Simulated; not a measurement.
All-electron atom: Yb3+ in [Xe] 4f13.

All-electron calculation, non-relativistic Kohn-Sham, SCAN, spin-unpolarised, spherical densities, point nucleus; meta-GGA in the generalised Kohn-Sham scheme; relativity is left out, which matters for an element this heavy. Program: a radial shooting solver on a logarithmic mesh with Libxc functionals.

Energy parts (hartree):
| part | energy |
|---|---|
| total | -13394.6237 |
| kinetic | 13390.9833 |
| electron-nucleus | -31815.4217 |
| Hartree | 5309.6042 |
| exchange-correlation | -279.7895 |

Orbitals (lengths in bohr, moments of r in powers of bohr; r(90%) holds 90 % of the orbital's charge):
| orbital | occ. | eigenvalue (hartree) | <1/r> | <r^4> | r(90%) |
|---|---|---|---|---|---|
| 1s | 2 | -2089.654 | 69.45 | 9.912e-07 | 0.0385 |
| 2s | 2 | -340.6570 | 16.26 | 0.0001635 | 0.141 |
| 2p | 6 | -325.5053 | 16.27 | 0.0001035 | 0.125 |
| 3s | 2 | -77.46517 | 6.216 | 0.005820 | 0.342 |
| 3p | 6 | -70.50115 | 6.150 | 0.005259 | 0.334 |
| 3d | 10 | -57.58202 | 6.056 | 0.003671 | 0.306 |
| 4s | 2 | -15.93427 | 2.657 | 0.1408 | 0.753 |
| 4p | 6 | -13.07898 | 2.559 | 0.1592 | 0.778 |
| 4d | 10 | -7.95401 | 2.351 | 0.2172 | 0.843 |
| 5s | 2 | -2.83072 | 1.014 | 5.094 | 1.85 |
| 5p | 6 | -2.05209 | 0.9033 | 8.144 | 2.09 |
| 4f | 13 | -1.51152 | 1.844 | 1.051 | 1.19 |

The highest occupied level is 4f at -41.130 eV. The electron density at the nucleus is 2.45e+05 e/bohr^3. The density falls to 0.001 e/bohr^3 at r = 3.10 bohr.

Cost: the run behind this took 0.12 s of wall time on one thread (processor not recorded).
